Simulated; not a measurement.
A set of 12 reactions (substitution), with CCSD(T)/CBS values in kJ/mol:

```tsv
reaction	ΔE
`[F][Sn]([F])([F])[c]1ccccc1` + `C[SiH2][NH][GeH3]` → `C[SiH2][N]([GeH3])c1ccccc1` + `[F][SnH]([F])[F]`	47.2
`CCCCCC=O` + `[GaH2][SeH]` → `C[Se][GaH2]` + `CCCCC=O`	9.5
`CCCCCC=O` + HBr → `O=CCCBr` + `CCC`	15.9
`[F][Sn]([F])([F])[c]1ccccc1` + CH₃OH → `COc1ccccc1` + `[F][SnH]([F])[F]`	53.5
`CCCCCC=O` + HCl → `O=CCCl` + `CCCC`	34.1
`FC(F)(F)C[O][AlH2]` + CH₃NH₂ → `CNCC(F)(F)F` + `[OH][AlH2]`	-30.2
`CCCCCC=O` + `CCCCCS` → `CCCCCSCCCCC` + `C=O`	35.8
`CCCCCC=O` + `CCO` → `CCOC=O` + `CCCCC`	-54.3
`CCCCCC=O` + `CNC` → `CN(C)C=O` + `CCCCC`	-72.8
`CCCCCC=O` + `CC(C)N` → `CCCCNC(C)C` + `CC=O`	32.9
`FC(F)(F)C[O][AlH2]` + `[OH][SnH2][F]` → `[F][SnH2][O]C(F)(F)F` + `C[O][AlH2]`	5.6
`FC(F)(F)C[O][AlH2]` + `[SiH3]S` → `[AlH2][O]CS[SiH3]` + `FC(F)F`	9.2
```

Calculated with an electronic-structure code (gas phase, PBE0-D4/def2-TZVP geometries, no zero-point term in ΔE). CCSD(T)/CBS adds triple-zeta CCSD(T) − MP2 to the extrapolated MP2 energy (def2 sets, frozen cores). This one scheme is used for every species. Functionals use def2-TZVPP. B3LYP here is the variant with VWN-RPA as its local correlation; programs differ in this. Elements past krypton have def2 core potentials. For Br, Ga, Ge, Se, Sn outer-core shells are correlated without core-valence functions, which leaves a few kJ/mol of doubt a bond. Scalar relativity is left out up to krypton. Each species was taken in one conformer, which may not be the lowest. Close contacts that the SMILES don't draw, and that count in the energies: Al···F 2.25 Å in `FC(F)(F)C[O][AlH2]`; S···Al 2.50 Å in `[AlH2][O]CS[SiH3]`.

Problem. Give the mean, mean absolute and largest difference (level minus CCSD(T)/CBS, kJ/mol) for: r2SCAN-D4, PBE0-D4, ωB97X-V, ωB97M-V, PBE, r2SCAN, PBE0, B3LYP, MP2/def2-TZVPP, CCSD/def2-TZVPP, MP2/def2-QZVPP, SCS-MP2/def2-QZVPP, HF/CBS(def2), MP2/CBS(def2). (Best estimate.)

Solution. The program gave:
```json
{"level": "r2SCAN-D4", "mean": "-5.7", "mean absolute": "7.7", "largest": "-19.7"}
{"level": "PBE0-D4", "mean": "-5.4", "mean absolute": "6.6", "largest": "-15.4"}
{"level": "ωB97X-V", "mean": "-3.0", "mean absolute": "5.7", "largest": "-17.4"}
{"level": "ωB97M-V", "mean": "-2.3", "mean absolute": "4.6", "largest": "-14.8"}
{"level": "PBE", "mean": "-6.0", "mean absolute": "8.5", "largest": "-19.1"}
{"level": "r2SCAN", "mean": "-5.0", "mean absolute": "7.9", "largest": "-20.3"}
{"level": "PBE0", "mean": "-3.7", "mean absolute": "6.6", "largest": "-17.9"}
{"level": "B3LYP", "mean": "-3.0", "mean absolute": "8.5", "largest": "18.7"}
{"level": "MP2/def2-TZVPP", "mean": "-2.3", "mean absolute": "3.3", "largest": "-6.8"}
{"level": "CCSD/def2-TZVPP", "mean": "0.6", "mean absolute": "3.1", "largest": "7.6"}
{"level": "MP2/def2-QZVPP", "mean": "-1.6", "mean absolute": "3.0", "largest": "-6.3"}
{"level": "SCS-MP2/def2-QZVPP", "mean": "-0.6", "mean absolute": "1.7", "largest": "-3.3"}
{"level": "HF/CBS(def2)", "mean": "2.2", "mean absolute": "11.8", "largest": "-25.3"}
{"level": "MP2/CBS(def2)", "mean": "-1.3", "mean absolute": "3.3", "largest": "7.9"}
```

The largest T1 diagnostic in the set is 0.015, for `C=O` (customary mark 0.02).

CCSD(T)/CBS is a level of theory with its own doubt, and the functionals carry their triple-zeta basis error, so these figures describe this set and don't rank the functionals.

Wall times of runs on species here (2 to 33 atoms): PBE0-D4/def2-TZVPP single point (37 runs), 0.2 to 13 s each on 2 to 11 threads, plus one NVIDIA H100 GPU for 10 of the runs; wB97X-V/def2-TZVPP single point (37 runs), 0.6 to 16 s each on 2 to 11 threads, plus one NVIDIA H100 GPU for 10 of the runs; wB97M-V/def2-TZVPP single point (37 runs), 0.8 to 20 s each on 2 to 11 threads, plus one NVIDIA H100 GPU for 10 of the runs; MP2/def2-QZVPP single point (30 runs), 3.5 to 34 s each on 2 to 11 threads, plus one NVIDIA H100 GPU for 12 of the runs; CCSD(T)/def2-QZVPP single point (6 runs), 0.95 to 87 s each on 2 to 4 threads; PBE0-D4/def2-TZVP vibrational analysis (26 runs), 1.5 s to 5.7 min each on 2 to 5 threads, plus one NVIDIA H100 GPU for 3 of the runs. They ran on various AMD EPYC and Arm Neoverse processors (where recorded). Some hosts and some GPUs were shared, and the program was a development build.
